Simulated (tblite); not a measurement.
Species: C3HF2N2 (charge -1).
SMILES with atom numbers: `[F:1][c:2]1[cH:3][n:4][c:5]([F:6])[n-:7]1` (hydrogens: H8 on C3)
Bond orders are those of one Lewis drawing.

Computed with GFN2-xTB (tblite), gas phase: Langevin dynamics at 600 K from the optimised GFN2-xTB geometry, time step 0.5 fs, friction 0.01 fs⁻¹, 2000 steps. The instantaneous temperature is 2·E(kin)/(3Nk) with all 3N coordinates.

| t (fs) | T (K) | E(pot) above start (eV) | F1–C2 (Å) | C2–C3 (Å) | C3–N4 (Å) | N4–C5 (Å) | C5–F6 (Å) | C3–H8 (Å) |
| --- | --- | --- | --- | --- | --- | --- | --- | --- |
| 0 | 468 | 0.000 | 1.369 | 1.367 | 1.368 | 1.319 | 1.358 | 1.074 |
| 50 | 618 | 0.373 | 1.332 | 1.419 | 1.343 | 1.358 | 1.379 | 1.145 |
| 100 | 540 | 0.154 | 1.383 | 1.368 | 1.348 | 1.326 | 1.334 | 1.069 |
| 150 | 628 | 0.249 | 1.354 | 1.367 | 1.416 | 1.331 | 1.365 | 1.073 |
| 200 | 513 | 0.546 | 1.383 | 1.316 | 1.444 | 1.282 | 1.380 | 1.038 |
| 250 | 710 | 0.402 | 1.340 | 1.423 | 1.413 | 1.285 | 1.344 | 1.049 |
| 300 | 433 | 0.362 | 1.374 | 1.411 | 1.430 | 1.349 | 1.384 | 1.133 |
| 350 | 629 | 0.384 | 1.390 | 1.390 | 1.420 | 1.316 | 1.356 | 1.025 |
| 400 | 752 | 0.436 | 1.409 | 1.403 | 1.414 | 1.297 | 1.423 | 1.054 |
| 450 | 613 | 0.677 | 1.354 | 1.359 | 1.388 | 1.306 | 1.306 | 1.137 |
| 500 | 494 | 0.687 | 1.499 | 1.393 | 1.377 | 1.373 | 1.344 | 1.026 |
| 550 | 793 | 0.434 | 1.397 | 1.367 | 1.355 | 1.356 | 1.334 | 1.137 |
| 600 | 668 | 0.887 | 1.335 | 1.439 | 1.365 | 1.385 | 1.262 | 1.127 |
| 650 | 973 | 0.394 | 1.374 | 1.428 | 1.412 | 1.331 | 1.287 | 1.018 |
| 700 | 820 | 0.551 | 1.397 | 1.352 | 1.310 | 1.339 | 1.405 | 1.110 |
| 750 | 746 | 0.462 | 1.495 | 1.326 | 1.338 | 1.324 | 1.368 | 1.109 |
| 800 | 933 | 0.174 | 1.411 | 1.388 | 1.334 | 1.325 | 1.385 | 1.041 |
| 850 | 783 | 0.379 | 1.348 | 1.388 | 1.412 | 1.325 | 1.439 | 1.112 |
| 900 | 752 | 0.474 | 1.329 | 1.305 | 1.419 | 1.304 | 1.387 | 1.088 |
| 950 | 530 | 0.623 | 1.311 | 1.396 | 1.422 | 1.310 | 1.353 | 1.042 |
| 1000 | 526 | 0.540 | 1.319 | 1.391 | 1.412 | 1.325 | 1.395 | 1.141 |

Question: From 500 fs on, how do temperature and potential energy compare with equipartition?

Answer: The mean temperature of these 11 frames is 729 K against the target 600 K, and the mean potential energy 0.51 eV against 18 × kT/2 = 0.47 eV for 18 classical harmonic modes. For 8 atoms in a canonical ensemble the temperature itself scatters by T·√(2/(3N)) = 173 K; here its standard deviation is 153 K. These frames run hotter than the target by 21 %; at their own mean temperature equipartition would give 0.57 eV. The whole run lasts only 10 friction times of 100 fs, so these averages carry a wide statistical error.

Question: What are the kinetic and total energies of the listed frame with the highest potential energy?

Answer: The one at 600 fs, 0.887 eV above the start. Its kinetic energy is 3NkT/2 = 0.690 eV at 668 K, so the sum is 1.58 eV; over the listed frames the sum runs from 0.48 to 1.58 eV, since the thermostat adds and removes energy.

Question: How much do the listed bonds fluctuate from 500 fs on?

Answer: 
```tsv
bond	at the start (Å)	mean (Å)	standard deviation (Å)
F1–C2	1.369	1.383	0.062
C2–C3	1.367	1.379	0.038
C3–N4	1.368	1.378	0.038
N4–C5	1.319	1.336	0.024
C5–F6	1.358	1.360	0.049
C3–H8	1.074	1.086	0.044
```

The motion is classical and holds no zero-point motion.

The cost below is that of the whole dynamics run. Hardware: one thread of an Arm Neoverse V1, shared host. Cost: 6.6 s wall, 0.18 GiB resident at most.
